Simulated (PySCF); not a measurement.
Isomers of C6H9FOSi, one GFN2-xTB conformer each. Single-point energies are computed at PBE0/pcSseg-1 (PySCF, gas phase, no added dispersion term), electronic only.

```json
{"SMILES": "C=CCC1=C(F)[C@H]1O[SiH3]", "GFN2-xTB relative energy (kcal/mol)": "11.5"}
{"SMILES": "C=CC[SiH2]/C(F)=C/C=O", "GFN2-xTB relative energy (kcal/mol)": "29.2"}
{"SMILES": "C#C/C(F)=C/[SiH2]OCC", "GFN2-xTB relative energy (kcal/mol)": "0.0"}
```

Conformers: `[CH2:1]=[CH:2][CH2:3][C:4]1=[C:5]([F:6])[C@H:7]1[O:8][SiH3:9]` with C1–C2–C3–C4 -120°, C2–C3–C4–C5 -2°, C5–C7–O8–Si9 28°; `[CH2:1]=[CH:2][CH2:3][SiH2:4]/[C:5]([F:6])=[CH:7]/[CH:8]=[O:9]` with C1–C2–C3–Si4 -102°, C2–C3–Si4–C5 63°, C3–Si4–C5–F6 79°, C5–C7–C8–O9 180°; `[CH:1]#[C:2]/[C:3]([F:4])=[CH:5]/[SiH2:6][O:7][CH2:8][CH3:9]` with C3–C5–Si6–O7 177°, C5–Si6–O7–C8 179°, Si6–O7–C8–C9 72°.

Question: What does PBE0/pcSseg-1 give for the same structures?

Answer: 
```
                  SMILES  PBE0/pcSseg-1 E (Eh)  PBE0/pcSseg-1 (kcal/mol)  GFN2-xTB (kcal/mol)  point group
   C=CC[SiH2]/C(F)=C/C=O            -697.92167                       0.0                 29.2           C1
    C#C/C(F)=C/[SiH2]OCC            -697.90939                       7.7                  0.0           C1
C=CCC1=C(F)[C@H]1O[SiH3]            -697.87213                      31.1                 11.5           C1
```

GFN2-xTB puts C#C/C(F)=C/[SiH2]OCC lowest instead; measured from each level's own lowest isomer, the values differ by up to 29.2 kcal/mol (C=CC[SiH2]/C(F)=C/C=O: 29.2 against 0.0). As drawn, the lowest has a C=O bond and an Si–C bond, which the highest lacks; the highest has a three-membered ring and an Si–O bond, which the lowest lacks.

Question: Which frontier levels, dipoles and rotational constants go with these structures?

Answer: 
```csv
SMILES,"HOMO (eV, PBE0/pcSseg-1)",LUMO (eV),dipole (D),"A, B, C (MHz)"
C=CC[SiH2]/C(F)=C/C=O,-7.38,-1.97,4.06,"1832, 800.8, 655.6"
C#C/C(F)=C/[SiH2]OCC,-7.33,-1.29,1.54,"4247, 506.5, 473.5"
C=CCC1=C(F)[C@H]1O[SiH3],-7.50,0.12,1.85,"1749, 846.5, 712.6"
```

Cost: 3 timed runs behind this (PBE0/pcSseg-1 NMR shielding; inputs of 18 atoms) took 71 to 86 s of wall time each, on one thread of Arm Neoverse N1. The hosts were shared with other jobs.
